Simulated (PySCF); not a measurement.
Isomers of C4H14Si3, mass 146.040 u with the commonest isotopes. Computed with PBE0/pcSseg-1 in PySCF (dipole) on a GFN2-xTB geometry, gas phase. One conformer each, none proved a minimum here; rigid rotors.

Problem. Order these by out-of-plane moment Σ m c² = (Ia + Ib − Ic)/2, largest first.
A. `[CH3:1][Si@@H:2]1[CH2:3][C@H:4]([CH2:5][SiH3:6])[SiH2:7]1` with C3–C4–C5–Si6 174°, C1–Si2–C3–C4 -134°, Si2–C3–C4–C5 145°, C3–C4–Si7–Si2 -14°, C1–Si2–Si7–C4 123°
B. `[CH3:1][SiH2:2][CH2:3][C@@H:4]1[CH2:5][SiH2:6][SiH2:7]1` with C1–Si2–C3–C4 -53°, Si2–C3–C4–C5 -62°, C3–C4–C5–Si6 -142°, C4–C5–Si6–Si7 13°, C5–Si6–Si7–C4 -11°, C3–C4–Si7–Si6 137°
C. `[CH3:1][Si@:2]1([SiH3:3])[CH2:4][CH2:5][CH2:6][SiH2:7]1` with C1–Si2–C4–C5 -147°, Si2–C4–C5–C6 55°, C4–C5–C6–Si7 -52°, C5–C6–Si7–Si2 24°
D. `[CH3:1][SiH2:2][CH2:3]/[C:4]([SiH3:5])=[CH:6]\[SiH3:7]` with C1–Si2–C3–C4 -50°, Si2–C3–C4–Si5 -74°
E. `[CH3:1][C:2]1([CH3:3])[CH2:4][Si@@H:5]([SiH3:6])[SiH2:7]1` with C1–C2–C4–Si5 -144°, C2–C4–Si5–Si6 -103°, C4–Si5–Si7–C2 -14°, C1–C2–Si7–Si5 137°
F. `C=C(C)C([SiH3])([SiH3])[SiH3]`

Solution. F (165.02 u·Å²), C (124.41 u·Å²), E (83.49 u·Å²), D (66.11 u·Å²), B (57.11 u·Å²), A (39.48 u·Å²).

Problem. Order these by radius of gyration √(Σ m r²/M), smallest first.
A. `C=C(C)C([SiH3])([SiH3])[SiH3]`
B. `[CH3:1][Si@@H:2]1[CH2:3][C@H:4]([CH2:5][SiH3:6])[SiH2:7]1` with C3–C4–C5–Si6 174°, C1–Si2–C3–C4 -134°, Si2–C3–C4–C5 145°, C3–C4–Si7–Si2 -14°, C1–Si2–Si7–C4 123°
C. `[CH3:1][C:2]1([CH3:3])[CH2:4][Si@@H:5]([SiH3:6])[SiH2:7]1` with C1–C2–C4–Si5 -144°, C2–C4–Si5–Si6 -103°, C4–Si5–Si7–C2 -14°, C1–C2–Si7–Si5 137°
D. `[CH3:1][SiH2:2][CH2:3]/[C:4]([SiH3:5])=[CH:6]\[SiH3:7]` with C1–Si2–C3–C4 -50°, Si2–C3–C4–Si5 -74°
E. `[CH3:1][Si@:2]1([SiH3:3])[CH2:4][CH2:5][CH2:6][SiH2:7]1` with C1–Si2–C4–C5 -147°, Si2–C4–C5–C6 55°, C4–C5–C6–Si7 -52°, C5–C6–Si7–Si2 24°

Solution. A (2.034 Å), E (2.151 Å), C (2.194 Å), D (2.317 Å), B (2.447 Å).

Problem. Order these by rotational constant B, largest first.
A. `[CH3:1][C:2]1([CH3:3])[CH2:4][Si@@H:5]([SiH3:6])[SiH2:7]1` with C1–C2–C4–Si5 -144°, C2–C4–Si5–Si6 -103°, C4–Si5–Si7–C2 -14°, C1–C2–Si7–Si5 137°
B. `[CH3:1][SiH2:2][CH2:3]/[C:4]([SiH3:5])=[CH:6]\[SiH3:7]` with C1–Si2–C3–C4 -50°, Si2–C3–C4–Si5 -74°
C. `[CH3:1][Si@@H:2]1[CH2:3][C@H:4]([CH2:5][SiH3:6])[SiH2:7]1` with C3–C4–C5–Si6 174°, C1–Si2–C3–C4 -134°, Si2–C3–C4–C5 145°, C3–C4–Si7–Si2 -14°, C1–Si2–Si7–C4 123°
D. `C=C(C)C([SiH3])([SiH3])[SiH3]`
E. `[CH3:1][SiH2:2][CH2:3][C@@H:4]1[CH2:5][SiH2:6][SiH2:7]1` with C1–Si2–C3–C4 -53°, Si2–C3–C4–C5 -62°, C3–C4–C5–Si6 -142°, C4–C5–Si6–Si7 13°, C5–Si6–Si7–C4 -11°, C3–C4–Si7–Si6 137°
F. `[CH3:1][Si@:2]1([SiH3:3])[CH2:4][CH2:5][CH2:6][SiH2:7]1` with C1–Si2–C4–C5 -147°, Si2–C4–C5–C6 55°, C4–C5–C6–Si7 -52°, C5–C6–Si7–Si2 24°

Solution. D (1269 MHz), B (1091 MHz), F (964.4 MHz), A (879.8 MHz), E (690.6 MHz), C (658.8 MHz).

| SMILES | point group | Ia (u·Å²) | Ib (u·Å²) | Ic (u·Å²) | κ | μa (D) | μb (D) | μc (D) |
| --- | --- | --- | --- | --- | --- | --- | --- | --- |
| C=C(C)C([SiH3])([SiH3])[SiH3] | C1 | 370.96 | 398.36 | 439.27 | 0.12 | 0.76 | 0.06 | 0.00 |
| CC1(C)C[Si@@H]([SiH3])[SiH2]1 | C1 | 212.34 | 574.43 | 619.79 | -0.92 | 0.47 | 0.24 | 0.23 |
| C[SiH2]C/C([SiH3])=C\[SiH3] | C1 | 386.84 | 463.12 | 717.74 | 0.29 | 0.21 | 0.20 | 0.07 |
| C[Si@]1([SiH3])CCC[SiH2]1 | C1 | 276.20 | 524.01 | 551.39 | -0.90 | 0.40 | 0.19 | 0.96 |
| C[Si@@H]1C[C@H](C[SiH3])[SiH2]1 | C1 | 146.52 | 767.13 | 834.68 | -0.96 | 0.98 | 0.70 | 0.37 |
| C[SiH2]C[C@@H]1C[SiH2][SiH2]1 | C1 | 183.37 | 731.85 | 801.00 | -0.94 | 0.00 | 0.09 | 0.43 |

Timing: 6 timed runs behind this (PBE0/pcSseg-1 NMR shielding; inputs of 21 atoms) needed 36 to 81 s of wall time each (median 71 s), on one thread of Arm Neoverse N1 or Intel Xeon Platinum 8488C. The hosts were shared with other jobs, which can slow a run.
